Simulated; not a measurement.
The samarium ion Sm3+, configuration [Xe] 4f5 (the NIST ground configuration).

All-electron calculation, Dirac Kohn-Sham, LDA (Slater exchange, Perdew-Wang correlation), spin-unpolarised, spherical densities, finite nucleus; open shells fill j = l - 1/2 first; Fermi nuclear charge, rms radius 5.0819 fm. Program: a radial shooting solver on a logarithmic mesh with Libxc functionals.

Energy parts (eV):
total: -283682.30
kinetic: 307488.53
electron-nucleus: -693459.98
Hartree: 108495.73
exchange-correlation: -6206.57

Orbitals (lengths in bohr, moments of r in powers of bohr; <r^-3> diverges for s and p1/2; r(max) is where P^2 peaks; r(90%) holds 90 % of the orbital's charge):
| orbital | occ. | eigenvalue (eV) | r(90%) | r(max) | <r^-3> | <r^4> |
|---|---|---|---|---|---|---|
| 1s1/2 | 2 | -46611.53 | 0.0411 | 0.01450 | - | 1.321e-06 |
| 2s1/2 | 2 | -7640.608 | 0.150 | 0.08239 | - | 0.0002119 |
| 2p1/2 | 2 | -7247.316 | 0.133 | 0.06238 | - | 0.0001317 |
| 2p3/2 | 4 | -6645.253 | 0.142 | 0.06802 | 8881 | 0.0001698 |
| 3s1/2 | 2 | -1698.444 | 0.374 | 0.2341 | - | 0.008370 |
| 3p1/2 | 2 | -1528.681 | 0.367 | 0.2210 | - | 0.007655 |
| 3p3/2 | 4 | -1406.852 | 0.385 | 0.2331 | 1852 | 0.009265 |
| 3d3/2 | 4 | -1111.071 | 0.357 | 0.1856 | 309.2 | 0.006815 |
| 3d5/2 | 6 | -1084.588 | 0.363 | 0.1890 | 277.1 | 0.007230 |
| 4s1/2 | 2 | -362.1387 | 0.832 | 0.5396 | - | 0.2085 |
| 4p1/2 | 2 | -296.9982 | 0.863 | 0.5451 | - | 0.2391 |
| 4p3/2 | 4 | -269.9821 | 0.904 | 0.5709 | 411.5 | 0.2892 |
| 4d3/2 | 4 | -162.4625 | 0.996 | 0.5819 | 57.92 | 0.4221 |
| 4d5/2 | 6 | -157.6163 | 1.01 | 0.5903 | 51.24 | 0.4487 |
| 5s1/2 | 2 | -71.1768 | 1.98 | 1.245 | - | 6.615 |
| 5p1/2 | 2 | -52.9324 | 2.22 | 1.353 | - | 10.45 |
| 5p3/2 | 4 | -48.9496 | 2.34 | 1.425 | 60.22 | 12.82 |
| 4f5/2 | 5 | -32.9015 | 1.54 | 0.6023 | 6.927 | 2.759 |
| 4f7/2 | 0 | -32.2992 | 1.55 | 0.6072 | 6.704 | 2.903 |

The highest occupied level is 4f5/2 at -32.902 eV. Summed over all electrons, <r^2> = 36.24 bohr^2, which gives a Langevin (diamagnetic) susceptibility term of -28.7 x 10^-6 cm^3/mol.

Run time: the run behind this needed 0.11 s of wall time on one thread (processor not recorded).
